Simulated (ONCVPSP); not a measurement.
PBE ONCV dataset for Cu (Z = 29), scalar-relativistic all-electron reference.

Input for ONCVPSP 4.0.1:

```
# ATOM AND REFERENCE CONFIGURATION
# atsym  z   nc   nv     iexc    psfile
  Cu 29.00    3    4        4      upf
#
#   n    l    f
    1    0    2.00
    2    0    2.00
    2    1    6.00
    3    0    2.00
    3    1    6.00
    3    2   10.00
    4    0    1.00
#
# PSEUDOPOTENTIAL AND OPTIMIZATION
# lmax
    2
#
#   l,   rc,      ep,       ncon, nbas, qcut
    0    1.40    0.00    4    8    7.40
    1    0.95    0.00    4    8   12.20
    2    1.15    0.00    3    7   15.10
#
# LOCAL POTENTIAL
# lloc, lpopt,  rc(5),   dvloc0
    4    4    0.70    0.00
#
# VANDERBILT-KLEINMAN-BYLANDER PROJECTORs
# l, nproj, debl
    0    2    2.50
    1    1    0.70
    2    2    0.80
#
# MODEL CORE CHARGE
# icmod, fcfact, rcfact
    0    0.00    0.00
#
# LOG DERIVATIVE ANALYSIS
# epsh1, epsh2, depsh
   -6.00    5.00    0.04
#
# OUTPUT GRID
# rlmax, drl
    6.00    0.01
#
# TEST CONFIGURATIONS
# ncnf
    4
# nvcnf
#   n    l    f
    4
    3    0    2.00
    3    1    6.00
    3    2   10.00
    4    0    0.00
#
    4
    3    0    2.00
    3    1    6.00
    3    2    9.00
    4    0    0.00
#
    4
    3    0    2.00
    3    1    6.00
    3    2    8.00
    4    0    0.00
#
    4
    3    0    2.00
    3    1    6.00
    3    2    9.00
    4    0    1.00
#
```

Command:

```bash
oncvpsp.x < Cu.dat > Cu.out
```

Output (shortened: citation, most of the input echo, consistency checks and plot data are left out):

```
ONCVPSP  (Optimized Norm-Conservinng Vanderbilt PSeudopotential)
scalar-relativistic version 4.0.1

#   n    l    f        energy (Ha)
    1    0    2.00    -3.2527452E+02
    2    0    2.00    -3.9045224E+01
    2    1    6.00    -3.3698282E+01
    3    0    2.00    -4.2152924E+00
    3    1    6.00    -2.6512387E+00
    3    2   10.00    -1.8516466E-01
    4    0    1.00    -1.6941097E-01

Reference configufation results
  iterations    31
  all-electron total energy (Ha)   -1.65484922D+03

Begin loop to  construct optimized pseudo wave functions
and semi-local pseudopoentials for all angular momenta

Calculating optimized projector #   1

 for l=   0

    Fraction of norm inside rc  0.981178
    Optimizing pswf for qcut=   7.41 a_B^-1,  ecut=  27.45 Ha
    Residual kinetic energy error=  1.77D-06 Ha

    Energy error per electron        Cutoff
         Ha          eV             Ha
         0.01000     0.27211       13.41
         0.00100     0.02721       17.35
         0.00010     0.00272       20.61
         0.00001     0.00027       23.32

Calculating optimized projector #   2

 for l=   0

    Fraction of norm inside rc  0.056748
    Optimizing pswf for qcut=   7.41 a_B^-1,  ecut=  27.45 Ha
    Residual kinetic energy error=  1.90D-05 Ha

    Energy error per electron        Cutoff
         Ha          eV             Ha
         0.01000     0.27211        8.79
         0.00100     0.02721       12.65
         0.00010     0.00272       16.39
         0.00001     0.00027       41.82

Calculating optimized projector #   1

 for l=   1

    Fraction of norm inside rc  0.776135
    Optimizing pswf for qcut=  12.21 a_B^-1,  ecut=  74.53 Ha
    Residual kinetic energy error=  3.10D-06 Ha

    Energy error per electron        Cutoff
         Ha          eV             Ha
         0.01000     0.27211       35.59
         0.00100     0.02721       44.74
         0.00010     0.00272       51.95
         0.00001     0.00027       58.84

   Wellstate for l =  2  n =  4
     eigenvalue =   0.6148
     asymptotic potential =   1.1148
     half-point radius =  4.2303

Calculating optimized projector #   1

 for l=   2

    Fraction of norm inside rc  0.681080
    Optimizing pswf for qcut=  15.10 a_B^-1,  ecut= 114.08 Ha
    Residual kinetic energy error=  9.24D-06 Ha

    Energy error per electron        Cutoff
         Ha          eV             Ha
         0.01000     0.27211       67.19
         0.00100     0.02721       80.32
         0.00010     0.00272       91.10
         0.00001     0.00027      109.60

Calculating optimized projector #   2

 for l=   2

    Fraction of norm inside rc  0.075391
    Optimizing pswf for qcut=  15.10 a_B^-1,  ecut= 114.08 Ha
    Residual kinetic energy error=  2.67D-08 Ha

    Energy error per electron        Cutoff
         Ha          eV             Ha
         0.01000     0.27211       56.27
         0.00100     0.02721       71.97
         0.00010     0.00272       85.28
         0.00001     0.00027       95.47

Construct Vanderbilt / Kleinmman-Bylander projectors

B matrix Hermiticity error, ll=   0
   1   2    4.1653E-04

  Orthonormal projector coefficients  1.1841E+01  2.2354E+00

B matrix Hermiticity error, ll=   2
   1   2    8.4777E-05

  Orthonormal projector coefficients -1.0576E+01 -2.8354E+00

Pseudoatom total energy -195.879443

Diagnostic tests using Vanderbilt-Kleinman-Bylander pseudopotentials
  1 or more projectors used as specified by nproj input data

   l    rcore       rmatch      e in        delta e   norm test  slope test

   0   1.4020244   1.4445929  -4.2152924   0.0000063   1.0002470   1.0002158
   0   1.4020244   1.4445929  -0.1694110   0.0000026   1.0000271   1.0000204

   1   0.9503571   0.9792120  -2.6512387  -0.0000427   0.9999891   1.0000243

   2   1.1508592   1.1858018  -0.1851647  -0.0000092   1.0001348   1.0001330
   2   1.1508592   1.1858018   0.6148353  -0.0000075   1.0002686   1.0002686

 Testing for bound ghosts
   n   l    E NL Schr. Eq   E Basis Diag.   E Cutoff

   1   0       -4.215286       -4.215283    134.80
   2   0       -0.169408       -0.069443    134.80

   2   1       -2.651281       -2.650619    246.52

   3   2       -0.185174       -0.172763    194.81

 Testing for highly-localized positive-energy ghosts
       l    <radius>/rc     E Basis Diag.   E Cutoff

Test configuration 0

   n   l     f        eae           eps        diff
   1   0  2.0000 -325.27451999
   2   0  2.0000  -39.04522397
   2   1  6.0000  -33.69828223
   3   0  2.0000   -4.21529237   -4.21528608    6.29D-06
   3   1  6.0000   -2.65123870   -2.65128137   -4.27D-05
   3   2 10.0000   -0.18516466   -0.18517385   -9.19D-06
   4   0  1.0000   -0.16941097   -0.16940840    2.56D-06

    Total energies and differences
      AE_ref= -1.65484922D+03  AE_tst= -1.65484922D+03  dif=  0.00D+00
      PS_ref= -1.95879443D+02  PS_tst= -1.95879443D+02  dif=  4.69D-12
      PSP excitation error= -4.69D-12

Test configuration 1

   n   l     f        eae           eps        diff
   1   0  2.0000 -325.59186900
   2   0  2.0000  -39.35290449
   2   1  6.0000  -34.00678728
   3   0  2.0000   -4.53200588   -4.53108262    9.23D-04
   3   1  6.0000   -2.96913099   -2.96876948    3.62D-04
   3   2 10.0000   -0.50194273   -0.50198029   -3.76D-05

    Total energies and differences
      AE_ref= -1.65484922D+03  AE_tst= -1.65454971D+03  dif=  3.00D-01
      PS_ref= -1.95879443D+02  PS_tst= -1.95580037D+02  dif=  2.99D-01
      PSP excitation error=  1.07D-04

Test configuration 2

   n   l     f        eae           eps        diff
   1   0  2.0000 -326.21755518
   2   0  2.0000  -39.99094519
   2   1  6.0000  -34.64342349
   3   0  2.0000   -5.15541721   -5.15556066   -1.43D-04
   3   1  6.0000   -3.58743895   -3.58757544   -1.36D-04
   3   2  9.0000   -1.08881248   -1.08879534    1.71D-05

    Total energies and differences
      AE_ref= -1.65484922D+03  AE_tst= -1.65376575D+03  dif=  1.08D+00
      PS_ref= -1.95879443D+02  PS_tst= -1.94795964D+02  dif=  1.08D+00
      PSP excitation error= -1.01D-05

Test configuration 3

psatom: WARNING lschvkbb convergence error n,l,iter=   3   2   3
ea(ii),et,emin,emax -1.851739E-01 -2.036912E-01 -2.036912E-01 -2.036912E-01
run_config: WARNING for fully non-local PS atom, stg. 1
 WARNING no output for configuration 4

Test configuration 4

   n   l     f        eae           eps        diff
   1   0  2.0000 -325.81263456
   2   0  2.0000  -39.59730067
   2   1  6.0000  -34.24885343
   3   0  2.0000   -4.75494132   -4.75556264   -6.21D-04
   3   1  6.0000   -3.18662909   -3.18688366   -2.55D-04
   3   2  9.0000   -0.69298089   -0.69270578    2.75D-04
   4   0  1.0000   -0.49961358   -0.49972115   -1.08D-04

    Total energies and differences
      AE_ref= -1.65484922D+03  AE_tst= -1.65442365D+03  dif=  4.26D-01
      PS_ref= -1.95879443D+02  PS_tst= -1.95453992D+02  dif=  4.25D-01
      PSP excitation error=  1.20D-04
```

The run took about 2.6 s on one core of a shared server CPU.
